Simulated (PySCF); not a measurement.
Unknown compound

An unknown has the formula C₅H₇FO. Its calculated NMR data are:

1H NMR (300 MHz, computed): δ 6.64 (m, 1H), 6.10 (m, 1H), 5.44 (m, 1H), 5.39 (m, 1H), 4.86 (m, 1H), 4.62 (m, 1H), 3.42 (m, 1H).

13C{1H} NMR (computed): δ 143.1 (CH), 125.3 (CH2), 119.2 (CH), 76.0 (CH2), 50.1 (CH).

[PySCF 2.14: structure optimised with GFN2-xTB; PBE0/pcSseg-1 with gauge-including orbitals; no relativistic terms; no solvent; single conformer]

δ = σ(ref) − σ, references computed at the same level: 1H and 13C against TMS.

Problem. Choose the structure that fits.
A. C=C[C@@H]1CO[C@@H]1F
B. C/C=C(/C)C(=O)F
C. CC1=C[C@H](F)CO1
D. C=C[C@H](C)C(=O)F

Solution. A. 

The formula gives 2 degrees of unsaturation (1 ring in the answer). 5 carbon signals for 5 carbons: no two carbons are equivalent. Carbon types of the structure: 3 × CH, 2 × CH2, which accounts for all hydrogens. δC 143.1: alkene CH; as expected for a trigonal carbon in a double bond. δC 125.3: terminal =CH2 carbon; as expected for a trigonal carbon in a double bond. δC 119.2: sp3 CH bonded to F and O; 2 electronegative neighbours deshield it. δC 76.0: sp3 CH2 bonded to O; the inductive effect lowers its shielding. δC 50.1: allylic sp3 CH; aliphatic region, no heteroatom directly attached.

The others: CC1=C[C@H](F)CO1 would give 5 signals for carbon-bound and other non-exchanging H, not 7; C=C[C@H](C)C(=O)F would give 5 signals for carbon-bound and other non-exchanging H, not 7; C/C=C(/C)C(=O)F would give 3 signals for carbon-bound and other non-exchanging H, not 7.

Splittings by 19F in the carbon and heteronuclear signals aren't shown, as no couplings were computed. Shifts are as computed. Against solution values, carbons near 30 ppm lie about +3 ppm off and those near 130 ppm about +5 ppm (rms about the fit 2.1 ppm; single classes can miss by 10 ppm). Of 1328 compounds with measured shifts, 309 miss one by over three times the rms of a fit or turn the order of signals round; such compounds aren't used in these exercises. Signals without a measured value on file couldn't be tested in this way; 1H shifts scatter by 0.2 ppm about their fit, and single ones miss by 0.5 ppm. Multiplicities follow the n + 1 count of equivalent neighbours, as no J values were calculated; m marks all less simple cases, F and P coupling included.

Time and hardware: 4 timed runs behind this (PBE0/pcSseg-1 NMR shielding; inputs of 14 atoms) took 14 to 49 s of wall time each, on one thread of Intel Xeon Platinum 8259CL (where recorded). Some hosts were shared with other jobs, which can slow a run.
